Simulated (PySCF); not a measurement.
Species: C6H9O2 (doublet state).
Z-matrix (Å and degrees, GFN2-xTB geometry), rows numbered from 1:
```
C 
C   1  1.5275
C   2  1.5275  1  110.94
C   2  1.5333  1  112.75  3   127.45
C   4  1.5320  2  104.31  1   116.42
O   5  1.2244  4  126.32  2   179.91
C   5  1.4149  4  105.01  2     0.04
O   7  1.3266  5  114.70  4     0.16
H   1  1.0870  2  109.86  3    59.12
H   1  1.0862  2  109.90  3   -60.93
H   1  1.0875  2  110.15  3   178.77
H   3  1.0876  2  110.18  1  -177.31
H   3  1.0869  2  109.98  1   -57.59
H   3  1.0864  2  109.81  1    62.44
H   4  1.0900  2  112.46  1  -124.67
H   4  1.0898  2  112.45  1    -2.44
H   7  1.0749  5  128.24  4  -179.76
```

Identity: `CC1(C)CC(=O)[CH]O1` [radical].

Level of theory: UKS B3LYP, pcH-1 on C H O, non-relativistic, mean-field spin-orbit, GIAO in PySCF 2.14.0. Geometry: GFN2-xTB; no solvent, vibrations or thermal averaging. The geometry wasn't refined by DFT: couplings that depend on bond lengths, twists or pyramidal angles can differ widely from those at the functional's own minimum. The SCF solution wasn't tested for stability.

Question: Give the principal g shifts and their parts.

Answer: 
```json
{"Δg (ppt)": "relativistic mass correction", "1": "-0.25", "2": "-0.25", "3": "-0.25"}
{"Δg (ppt)": "gauge correction", "1": "-0.01", "2": "0.04", "3": "0.05"}
{"Δg (ppt)": "orbital Zeeman/spin–orbit", "1": "-0.01", "2": "3.67", "3": "5.64"}
{"Δg (ppt)": "total", "1": "-0.27", "2": "3.47", "3": "5.44"}
```

So g = 2.00205, 2.00579, 2.00776 and g_iso = 2.00520; the tensor is rhombic: the two nearest values differ by 35 % of g3 − g1. Axes: g2 points within 11° of the C7–H17 bond.

Question: What effective moment and Curie constant follow for a powder?

Answer: With the mean of g² = 4.0208 and S(S+1) = 0.75: μ_eff = √(⟨g²⟩S(S+1)) = 1.737 μB and χT = 0.12505·⟨g²⟩·S(S+1) = 0.377 cm³ K/mol (cgs; spin-Hamiltonian part alone).

Question: What are the electron Larmor frequencies g μB B/h along the three axes at 3350 mT?

Answer: 93.8710, 94.0462, 94.1388 GHz for g1, g2 and g3, a range of 267.9 MHz.

Question: At 9.526 GHz, how far is the centre of the isotropic spectrum from where a free electron (g = 2.002319) resonates?

Answer: B = hν/(g μB) with μB/h = 13.99624 MHz/mT gives 339.91 mT for the free electron and 339.42 mT at g_iso, 0.49 mT lower.

Question: In a frozen sample, at which fields do the three g values resonate at 9.5, 34, 94 and 263 GHz (hyperfine left aside), and which band first spreads them over more than twice a line width of 0.3 mT?

Answer: 
```
band    GHz  B(g3) mT  B(g2) mT  B(g1) mT  spread mT
   X    9.5    338.06    338.40    339.03       0.96
   Q   34.0   1209.92   1211.11   1213.37       3.45
   W   94.0   3345.06   3348.35   3354.61       9.55
   J  263.0   9359.05   9368.27   9385.76      26.71
```

The spread grows in proportion to the frequency. X band is the first where it exceeds 0.6 mT.

Largest spin populations (Mulliken): C7 (+0.58), O6 (+0.29) and O8 (+0.18). Three atoms exceed +0.15. The angles at C7 add up to 360.0°, so it is planar; its axial dipolar tensor and the negative coupling of its proton fit spin in a p orbital normal to that plane.

The HOMO–LUMO gaps are 6.23 eV among the α and 4.01 eV among the β orbitals.

Run time: the PySCF run behind this (17 atoms in its input) took 80 s on one thread of Arm Neoverse V2, with a peak memory of 1 GiB. The host was shared with other jobs, which can slow a run.
